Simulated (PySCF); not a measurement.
# How the method moves the HOMO and LUMO of cis-1,3-dimethylcyclohexane

Compound: cis-1,3-dimethylcyclohexane, C8H16.
Structure used (PBE0-D3(BJ)/def2-SVP), in Å, numbered top down from 1:
```
atom  x, y, z in Å
C1    -2.5951   -1.1468   -0.6125
C2    -1.3618   -0.5001    0.0000
C3    -1.4030    1.0238   -0.1109
C4    -0.1585    1.6742    0.4804
C5     1.1128    1.1176   -0.1487
C6     1.1888   -0.4049   -0.0378
C7     2.4483   -0.9584   -0.6873
C8    -0.0735   -1.0398   -0.6204
H9    -3.5197   -0.7767   -0.1423
H10   -2.6587   -0.9255   -1.6910
H11   -2.5743   -2.2421   -0.4991
H12   -1.3405   -0.7522    1.0781
H13   -2.3118    1.4121    0.3788
H14   -1.4869    1.2974   -1.1797
H15   -0.2012    2.7684    0.3553
H16   -0.1352    1.4887    1.5695
H17    1.1434    1.3950   -1.2193
H18    2.0045    1.5736    0.3134
H19    1.2182   -0.6566    1.0402
H20    3.3563   -0.5199   -0.2445
H21    2.5125   -2.0521   -0.5750
H22    2.4631   -0.7338   -1.7670
H23   -0.0310   -2.1364   -0.5011
H24   -0.0966   -0.8510   -1.7114
```

Basis pcSseg-1 throughout (PySCF), one geometry. The structure is a single PBE0-D3(BJ)/def2-SVP conformer in the gas phase; no vibrational or solvent corrections.

Task: How do the orbital energies, the gap and the dipole change with the method?

Result: 
| method | kind | HOMO (eV) | LUMO (eV) | gap (eV) | μ (D) | SCF cycles |
| --- | --- | --- | --- | --- | --- | --- |
| BLYP | GGA | -6.86 | 0.65 | 7.51 | 0.16 | 13 |
| OPBE | GGA | -6.90 | 0.92 | 7.82 | 0.13 | 14 |
| B97-D | GGA | -6.96 | 0.79 | 7.75 | 0.15 | 14 |
| BP86 | GGA | -7.05 | 0.70 | 7.75 | 0.16 | 15 |
| KT3 | GGA | -7.08 | 0.55 | 7.63 | 0.15 | 13 |
| B3LYP | global hybrid | -8.07 | 1.16 | 9.23 | 0.16 | 12 |
| PBE0 | global hybrid | -8.26 | 1.47 | 9.73 | 0.15 | 12 |
| LC-wPBE | range-separated hybrid | -10.96 | 3.65 | 14.61 | 0.13 | 11 |

The HOMO spans 4.10 eV, from BLYP down to LC-wPBE, and the gap runs from 7.51 eV (BLYP) to 14.61 eV (LC-wPBE). Over the methods BLYP (0 %), OPBE (0 %), B97-D (0 %), BP86 (0 %), KT3 (0 %), B3LYP (20 %), PBE0 (25 %), a straight line through the gap against the share of exact exchange rises by 0.80 eV for each 10 % (correlation coefficient 0.993). The dipole ranges from 0.13 D (OPBE) to 0.16 D (BLYP). This basis has no diffuse functions.

The vertical ΔSCF ionisation energy at CAM-B3LYP/def2-SVPD is 10.29 eV; −ε(HOMO) comes closest to it with LC-wPBE (10.96 eV).

Timing: 9 timed runs behind this (inputs of 24 atoms) took 39 s to 8 min of wall time each (median 61 s), on one thread (processor not recorded). Among them: PBE0/pcSseg-1 NMR shielding, 39 s; BLYP/pcSseg-1 NMR shielding, 55 s; OPBE/pcSseg-1 NMR shielding, 58 s; BP86/pcSseg-1 NMR shielding, 61 s; LC-wPBE/pcSseg-1 NMR shielding, 65 s; TDDFT CAM-B3LYP/def2-SVPD, 8 min. This isn't a like-for-like benchmark.
